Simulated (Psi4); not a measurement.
Here is a job for Psi4.
```
memory 2 GB

molecule mol {
0 3
  F    -0.887484    1.443104    0.284116
  S     0.000000   -0.000000   -0.000000
  F    -1.007418   -0.354655   -1.345447
  F     1.007418    0.354655    1.345447
  F     0.887484   -1.443104   -0.284116
}

set basis sto-3g
set reference uhf
set freeze_core true

energy('ccsd(t)')
print_variables()
```

### Question
What does this run give for the MP2 correlation energy, number of basis functions, SCF-reference <S^2>?

### Answer

```yaml
MP2 correlation energy: -0.1341 Eh
number_of_basis_functions: 29
SCF-reference <S^2>: 2.071
```

These values belong to the state on which the SCF converged, which isn't shown to be the lowest.
